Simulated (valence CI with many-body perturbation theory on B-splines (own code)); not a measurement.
Results of a calculation; reference values are marked as such.
**Mt XLVI: input, log and results**

Level of theory: valence CI with perturbative core correlation (CI+MBPT): four valence electrons over a frozen Dirac-Fock core [Kr] 4d10 4f14, a basis of 6 s, 6 p, 5 d, 3 f, 1 g functions for each j, with the one-electron correlation potential Σ1 (screened to all orders), the two-electron term Σ2, the three-electron term Σ3, Breit, model QED; selected single and double excitations, second order for the rest, scaled by the run's own slope (own B-spline code, finite nucleus).

Command, and the settings that its task file holds:

```sh
python run_cv.py task.json out
```

```
atom Mt  Z=109  mass_number=277  rms_radius_fm=6.0196
core [Kr] 4d10 4f14
valence 5s2 5p2
avg = 1
basis = S
breit = 1
cap = 10000
capref = 1200
cscale = 0.9
de = 0.0
dress = 0
eps = 2e-08
extrap = 1
h = 0.27
hh = 1
l2 = 3
lcore = 6
maxit = 60
n2 = 5
natural = 1
nlev = 21
nno = [3, 3, 3, 2, 1]
nroot = 26
nsp = [3, 3, 2, 1, 0]
pt2 = 1
qed = 1
rpa = 1
s1 = 1
s2 = 1
s3 = 1
screen = 1
tol = 2e-05
whole = 1
```

It took 70 s on 1 thread of Arm Neoverse V1 (shared host).

Log. The first blocks belong to the next ion, which gives the ionisation energy. Fields: 2J, parity (1 odd), roots, reference size, generating configurations, candidates as configurations/state functions, variational space P, stored matrix elements, Davidson steps; e2 is the range of second-order energies in hartree. The first line gives the box (bohr), its intervals, the orbitals and the steps of their self-consistent field. Window is the range of levels sought, series limit the energy at which the first omitted orbital would enter, core excitation an estimate of the first excitation out of the core, left out the lowest levels not solved, and shifts from estimates the range by which levels moved from their first estimate, all in cm⁻¹.

```
rmax 3.2 intervals 57 orbitals 36 references ['5s2 5p2', '5s2 5p 5d', '5s 5p3', '5s2 5p 5f', '5s2 5d2'] scf 4 t 1.5
2J=1 par=1 roots 2 ref 37 generators 2 cand 652/939 P 558/823 nnz 0 it 0
2J=1 par=1 roots 2 ref 37 generators 4 cand 602/889 P 645/944 nnz 0 it 0
   second order: generators 11 cand 1056/1582 e2 -0.00000 -0.00000
reference levels 381, estimated 3, window 1933555 1/cm; series limit 7606246, core excitation 2416943
2J=0 par=0 roots 1 ref 16 generators 1 cand 32/37 P 384/457 nnz 0 it 0
2J=0 par=0 roots 1 ref 16 generators 1 cand 15/15 P 395/468 nnz 0 it 0
   second order: generators 6 cand 2503/4206 e2 -0.00004 -0.00004
left out: unestimated 3526121, estimated 2642745, shifts from estimates 0 to 0
operators 5.9
```

The Davidson iterations converged. The settings are bad on purpose, so the numbers may not be properties of the ion.

The last digits are not significant, and no measured levels were compared; by estimate large intervals hold to a few tenths of a per cent, small ones and those within an open d or f shell to about a per cent. The list stops below the first excitations out of the core. Only levels of the ground parity were solved; by the run's estimate the other parity begins above the list, which can be wrong where configurations are misplaced. The start configuration was taken from a lighter ion of the sequence.

- Valence energy: -337.3277 hartree
- Ionisation energy: 2161 eV
- Reference configurations for the orbitals: 5s2 5p2, 5s2 5p 5d, 5s 5p3, 5s2 5p 5f, 5s2 5d2
- Radial orbitals: 36
- Box radius: 3.246 bohr
- Largest variational space: 468
- Lowest levels: (5s^2 5p1/2^2) J=0 0.0000 eV

Levels are named by their leading jj configuration (3d3/2^4 stands for four electrons in 3d with j = 3/2), which in mixed levels can hold well under half, so a name can repeat and another be missing.
